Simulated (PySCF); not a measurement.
Structure problem from calculated spectra and properties.

Elements present: C, H, O and Si. Monoisotopic mass: 120.0427 u.

| Item | Value |
| --- | --- |
| 1H NMR | chemical shifts (computed TMS as zero) by class: 5.11 (1 H), 3.70 (3 H), 3.33 (3 H), 1.23 (3 H), 1.00 (1 H), 0.17 (1 H) ppm [GIAO PBE0/pcSseg-1] |
| 13C NMR | chemical shifts (computed TMS as zero) by class: 58.5 (1 C), 15.3 (1 C), 11.9 (1 C) ppm [GIAO PBE0/pcSseg-1] |
| Triplet | lowest triplet excitation (Tamm–Dancoff): 5.99 eV [TDA wB97X-D/def2-SVPD] |
| Rotational structure | rotational constants A, B, C: 2.537, 1.478, 1.003 GHz [PBE0-D3(BJ)/def2-SVP] |
| Polarisability | 99.3 au [wB97X-D/def2-SVPD] |
| XPS | Si2p3/2 106.2, Si2p3/2 106.6, C1s 290.1, C1s 290.7, C1s 292.2, O1s 537.7, Si1s 1845.9, Si1s 1846.4 eV [ΔSCF SCAN, pcX-2 on the ionised atom, pcseg-1 elsewhere, spin-free X2C, 2p3/2 from a spin–orbit splitting computed afterwards within the 2p shell] |

The electronic properties come from PySCF, for the isolated species, density fitting. Levels stand in brackets. Geometry: PBE0-D3(BJ)/def2-SVP, one conformer, isolated molecule. Each NMR value is the plain mean over a class of atoms that symmetry, rotation or inversion makes alike.

Problem. Which formula fits the mass and the elements?

Solution. C3H12OSi2 (calculated 120.0427). No other formula that holds each of these elements comes within 0.0003 u with a fitting electron parity and a possible valence count.

Problem. Give a SMILES that accounts for the data.

Solution. Numbering: `[CH3:1][CH2:2][Si@H:3]([SiH3:4])[O:5][CH3:6]`. Its formula, C3H12OSi2, gives 0 degrees of unsaturation, so no ring and no π bond. 3 carbons fall into 3 classes; from least to most shielded: methoxy carbon [C6] (58.5 ppm), sp3 carbon bound to silicon [C2] (15.3 ppm), methyl carbon [C1] (11.9 ppm). Hydrogen classes from least to most shielded: 1 H on an oxygen-bound silicon, Si3 (5.11 ppm), 3 H on a methoxy carbon, C6 (3.70 ppm), 3 H on an SiH3 silicon, Si4 (3.33 ppm), 3 H on a methyl carbon, C1 (1.23 ppm), 1 H on an sp3 carbon bound to silicon, C2 (1.00 ppm), 1 H on an sp3 carbon bound to silicon, C2 (0.17 ppm). The core levels belong to: Si2p3/2 106.2 eV, SiH3 silicon [Si4]; Si2p3/2 106.6 eV, oxygen-bound silicon [Si3]; C1s 290.1 eV, sp3 carbon bound to silicon [C2]; C1s 290.7 eV, methyl carbon [C1]; C1s 292.2 eV, methoxy carbon [C6]; O1s 537.7 eV, silyl ether oxygen [O5]; Si1s 1845.9 eV, SiH3 silicon [Si4]; Si1s 1846.4 eV, oxygen-bound silicon [Si3]. The optimised geometry has point group C1 and is an asymmetric top. Structure: `CC[Si@H]([SiH3])OC`. Computed isomers that give other values at the same levels: `CO[C@@H]([SiH3])C[SiH3]` (rotational constant A: 3.080 GHz; this holds for the one conformer computed); `C[Si](C)(C)O[SiH3]` (rotational constant A: 3.031 GHz; this holds for the one conformer computed); `CCO[Si@H](C)[SiH3]` (13C chemical shifts (computed TMS as zero) by class: 63.7 (1 C), 20.2 (1 C), -1.4 (1 C) ppm). The assignments are read from this structure; whether some other isomer fits the data as well wasn't checked. The mirror image fits equally.

Conformer computed: `[CH3:1][CH2:2][Si@H:3]([SiH3:4])[O:5][CH3:6]`: C1–C2–Si3–Si4 176°, C2–Si3–O5–C6 -84°.

Timing: 7 timed runs behind this (inputs of 18 atoms) took 34 s to 3.8 min of wall time each (median 1.8 min), on one thread (processor not recorded). Among them: PBE0/pcSseg-1 NMR shielding (2 runs), 34 to 36 s each; PBE0-D3(BJ)/def2-SVP geometry optimisation (3 runs), 1.7 to 3.7 min each; TDDFT wB97X-D/def2-SVPD, 3.8 min. Each time covers all that its run computed.
